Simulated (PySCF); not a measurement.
A species of formula C5H6ClNO2 has this rotational fingerprint, computed with wB97X-D/def2-SVPD in PySCF (dipole) on a GFN2-xTB geometry, gas phase:

```
Rotational constants : A = 3152, B = 886.3, C = 703.3 MHz
Dipole components    : |μa| = 1.20 D, |μb| = 0.41 D, |μc| = 0.00 D
Inertial defect      : -11.93 u·Å²
κ                    : -0.85
```

Question: Which candidate fits, each taken in the one conformer that was computed?
A. `[NH2:1][C:2](=[O:3])[C@H:4]1[CH:5]=[C:6]([Cl:7])[CH2:8][O:9]1` with H–N1–C2–O3 3° and 176°, N1–C2–C4–C5 -120°
B. `[CH2:1]=[C:2]([Cl:3])[O:4]/[CH:5]=[CH:6]/[NH:7][CH:8]=[O:9]` with C1–C2–O4–C5 -176°, C2–O4–C5–C6 -178°, C5–C6–N7–C8 -179°, C6–N7–C8–O9 0°
C. `Cc1cocc(Cl)[nH]o1`

Answer: C. It is Cc1cocc(Cl)[nH]o1, an asymmetric top, point group C1. The candidates at the same level (rigid rotor, commonest isotopes):

| SMILES | A (MHz) | B (MHz) | C (MHz) | μa (D) | μb (D) | μc (D) | Δ (u·Å²) | point group | rotor |
| --- | --- | --- | --- | --- | --- | --- | --- | --- | --- |
| Cc1cocc(Cl)[nH]o1 | 3152 | 886.3 | 703.3 | 1.20 | 0.41 | 0.00 | -11.93 | C1 | asymmetric top |
| NC(=O)[C@H]1C=C(Cl)CO1 | 3019 | 798.0 | 702.0 | 0.60 | 2.93 | 0.75 | -80.86 | C1 | near-prolate asymmetric top |
| C=C(Cl)O/C=C/NC=O | 4200 | 489.2 | 438.5 | 1.61 | 3.00 | 0.38 | -0.83 | near Cs | near-prolate asymmetric top |

`C=C(Cl)O/C=C/NC=O` has B 45 % too low; `NC(=O)[C@H]1C=C(Cl)CO1` has B 10 % too low. No structure here is proved a minimum.

Cost: 3 timed runs behind this (TDDFT wB97X-D/def2-SVPD; inputs of 15 atoms) took 2.7 to 3.1 min of wall time each, on one thread of Intel Xeon at 2.5 GHz. The hosts were shared, so the times are rough.
